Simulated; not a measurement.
This geometry of C2H7BS + H2 (13 atoms, charge 0, multiplicity 1) is a first-order saddle point.

These are results of an electronic-structure code, RKS PBE0-D4/def2-SVP, not measurements.

```xyz
13
Properties=species:S:1:pos:R:3
B 0.060 -0.020 -0.244
S 1.866 0.822 0.450
C -1.177 0.789 0.335
C 0.230 -1.589 -0.069
H 1.131 0.664 -0.937
H 0.222 0.281 -1.500
H 1.421 2.092 0.571
H -1.148 1.869 0.123
H -2.114 0.399 -0.098
H -1.248 0.661 1.428
H 0.190 -1.866 0.997
H -0.600 -2.112 -0.574
H 1.168 -1.991 -0.483
```

Problem. Which two structures does it join? (They come from a converged band through this point; their orientation in space is the band's.)

Solution. Bonds broken: H5–H6. Bonds formed: B1–H6, S2–H5. C2H7BS + H2 becomes C2H9BS.

First end point:

```xyz
13
Properties=species:S:1:pos:R:3
B 0.230 -0.038 0.504
S 1.829 0.778 0.639
C -1.129 0.745 0.616
C 0.259 -1.594 0.269
H 0.844 0.709 -2.400
H 0.367 0.590 -2.982
H 1.408 2.051 0.808
H -1.042 1.839 0.675
H -1.783 0.494 -0.236
H -1.668 0.398 1.516
H -0.386 -2.103 1.008
H -0.185 -1.815 -0.718
H 1.257 -2.054 0.303
```

Last end point:

```xyz
13
Properties=species:S:1:pos:R:3
B -0.149 0.011 -0.386
S 1.648 0.941 0.379
C -1.291 0.712 0.492
C 0.139 -1.542 -0.121
H 2.546 0.573 -0.562
H -0.080 0.373 -1.554
H 1.522 2.187 -0.130
H -1.369 1.804 0.361
H -2.258 0.295 0.156
H -1.220 0.497 1.572
H 0.239 -1.802 0.947
H -0.737 -2.102 -0.496
H 1.012 -1.948 -0.658
```

Problem. How far does it lie above each of them?

Solution. 1.05 eV above the first and 0.49 eV above the second. This is the barrier of this one path; another mechanism may lie lower. The orbitals stay closed-shell, which can raise the energy where a bond breaks towards radicals; this wasn't checked here.

The run took 100 s on 2 threads of Intel(R) Xeon(R) 6975P-C (Granite Rapids), on a shared host, peak memory 0.23 GiB.
